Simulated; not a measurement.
C₂H₃FGeO (`F/C=[C]1\[O][GeH2]1`), relaxed with RKS PBE-D4/def2-SVP in the Gaussian-basis code of the program from a rough embedded geometry. The force threshold is 0.03 eV/Å; the program also tests the step.

Total charge 0; spin multiplicity 1.

Start:

```xyz
8

F    -1.000   -1.420   -2.001
C    -0.325   -1.218   -0.783
C    -0.209    0.018   -0.296
O    -0.477    1.511   -0.588
Ge    0.394    1.115    0.934
H     0.116   -2.052   -0.229
H    -0.456    0.875    2.181
H     1.957    1.172    0.783
```

Task: By how much does the energy fall, and how many steps does the optimiser take? (Best estimate.)

Result: the program gave: 116.28 kJ/mol, in 8 steps.

Task: Which bonds change most? (Best estimate.)

Result: the program gave: C3–O4 from 1.544 to 1.357 Å; O4–Ge5 from 1.797 to 1.934 Å; C3–Ge5 from 1.755 to 1.882 Å; F1–C2 from 1.407 to 1.351 Å.

Task: Give the relaxed structure. (Estimate.)

Result: Computed: 
```xyz
8

F    -1.054   -1.393   -2.093
C    -0.388   -1.285   -0.922
C    -0.172   -0.105   -0.317
O    -0.452    1.204   -0.543
Ge    0.531    0.919    1.097
H    -0.036   -2.239   -0.503
H    -0.347    1.320    2.297
H     1.918    1.579    0.984
```
